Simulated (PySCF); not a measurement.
B(H)2(F)(HOMe) (CH6BFO), SMILES BF.CO (of its parts, which are bonded in the computed structure), neutral, multiplicity 1. Coordinates come from a B3LYP-D3(BJ)/def2-SVP optimisation.

Calculation: PySCF 2.14.0 with B3LYP-D3(BJ)/def2-SVP.

Harmonic wavenumbers (cm⁻¹): 82, 167, 235, 354, 452, 615, 882, 1012, 1025, 1074, 1103, 1176, 1194, 1292, 1348, 1453, 1469, 1483, 2445, 2510, 3046, 3143, 3189, 3800. Rotational constants (GHz): 15.21, 4.826, 4.121; symmetry number 1.

Question: Work out the zero-point energy and the ideal-gas rigid-rotor harmonic-oscillator thermochemistry at 298.15 K and 1 atm.

Answer: ZPE = ½ Σ hcν = ½ × 34549 cm⁻¹ = 49.39 kcal/mol. H − E(el) = 53.59 kcal/mol. Entropy in cal/(mol K): translation 38.38, rotation 24.48, vibration 11.16, total 74.02. G − E(el) = 31.52 kcal/mol. Cp = 20.29 cal/(mol K). Modes under 150 cm⁻¹ make the vibrational entropy uncertain.
